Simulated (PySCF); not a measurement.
Order these species by their calculated properties.

Each SMILES stands for a single optimised conformer of the isolated species, non-relativistic unless stated; the electronic structure was computed with PySCF and density fitting.

Dipoles, sizes and rotational constants follow the conformer. The torsions of the flexible species, by atom-mapped SMILES:
- `[CH2:1]=[CH:2][C:3]1=[CH:4][P:5]1[P:6]([CH3:7])[CH3:8]`: C1–C2–C3–C4 177°, C4–P5–P6–C7 -154°
- `[O:1]=[CH:2][SiH2:3][N:4]([SiH3:5])[SiH3:6]`: O1–C2–Si3–N4 1°, C2–Si3–N4–Si5 -1°
- `[CH:1]#[C:2][CH2:3][P:4]([PH2:5])[CH:6]1[CH2:7][CH2:8]1`: C2–C3–P4–P5 71°, C3–P4–C6–C7 92°, H–P5–P4–C3 -174°, H–P5–P4–C3 -81°
- `[CH3:1][C:2]#[C:3][SiH2:4][SiH2:5][SiH3:6]`: C3–Si4–Si5–Si6 58°
- `[CH3:1][CH2:2][CH2:3][C@@H:4]([CH3:5])[F:6]`: C1–C2–C3–C4 180°, C2–C3–C4–C5 178°

**Question.** Rank by electronic spatial extent ⟨r²⟩ about the centre of nuclear charge, lowest first (wB97X-D/def2-SVPD at GFN2-xTB geometries).
A. `CCC[C@@H](C)F`
B. `O=C[SiH2]N([SiH3])[SiH3]`
C. `C=CC1=CP1P(C)C`
D. `CC#C[SiH2][SiH2][SiH3]`
E. `C#CCP(P)C1CC1`

**Answer.** A (833 bohr²), B (1208 bohr²), C (1561 bohr²), E (1620 bohr²), D (1763 bohr²).

**Question.** By how much do the two ends of that ranking differ?

**Answer.** By 930 bohr², between `CC#C[SiH2][SiH2][SiH3]` and `CCC[C@@H](C)F`.

**Question.** Rank by smallest rotational constant, highest first (GFN2-xTB).
A. `CCC[C@@H](C)F`
B. `O=C[SiH2]N([SiH3])[SiH3]`
C. `CC#C[SiH2][SiH2][SiH3]`
D. `C=CC1=CP1P(C)C`

**Answer.** A (1.516 GHz), B (0.975 GHz), D (0.781 GHz), C (0.665 GHz).

**Question.** Give the two extremes of that set in cm⁻¹.

**Answer.** `CC#C[SiH2][SiH2][SiH3]`: 0.0222 cm⁻¹; `CCC[C@@H](C)F`: 0.0506 cm⁻¹.

**Question.** Rank by lowest singlet excitation, highest first (TDDFT wB97X-D/def2-SVPD at GFN2-xTB geometries).
A. `CC#C[SiH2][SiH2][SiH3]`
B. `C=CC1=CP1P(C)C`
C. `[SiH3]N([SiH2]C=O)[SiH3]`
D. `C#CCP(P)C1CC1`
E. `CCC[C@@H](C)F`

**Answer.** E (9.12 eV), A (5.99 eV), D (5.83 eV), B (3.93 eV), C (3.35 eV).

**Question.** Give the two extremes of that set as wavelengths.

**Answer.** `O=C[SiH2]N([SiH3])[SiH3]`: 370 nm; `CCC[C@@H](C)F`: 136 nm.

**Question.** Rank by HOMO energy, lowest first (wB97X-D/def2-SVPD at GFN2-xTB geometries).
A. `CC#C[SiH2][SiH2][SiH3]`
B. `CCC[C@@H](C)F`
C. `C1C(P(CC#C)P)C1`
D. `C(=C)C1P(C=1)P(C)C`

**Answer.** B (-10.80 eV), A (-9.28 eV), C (-8.26 eV), D (-7.58 eV).

**Question.** Rank by static isotropic polarisability, highest first (wB97X-D/def2-SVPD at GFN2-xTB geometries).
A. `C=CC1=CP1P(C)C`
B. `CCC[C@@H](C)F`
C. `C#CCP(P)C1CC1`
D. `CC#C[SiH2][SiH2][SiH3]`
E. `O=C[SiH2]N([SiH3])[SiH3]`

**Answer.** A (126.6 au), D (123.8 au), C (119.9 au), E (97.5 au), B (63.4 au).

**Question.** Give the two extremes of that set as polarisability volumes in Å³.

**Answer.** `CCC[C@@H](C)F`: 9.39 Å³; `C=CC1=CP1P(C)C`: 18.75 Å³.

**Question.** Rank by dipole moment, highest first (wB97X-D/def2-SVPD at GFN2-xTB geometries).
A. `CCC[C@@H](C)F`
B. `C=CC1=CP1P(C)C`
C. `O=C[SiH2]N([SiH3])[SiH3]`
D. `CC#C[SiH2][SiH2][SiH3]`

**Answer.** C (2.12 D), A (1.82 D), D (1.32 D), B (0.68 D).

Cost: 5 timed runs behind this (TDDFT wB97X-D/def2-SVPD; inputs of 15 to 18 atoms) needed 38 s to 3.5 min of wall time each (median 1.8 min), on one thread of Intel Xeon at 2.5 GHz (where recorded). Some hosts were shared with other jobs, which can slow a run.
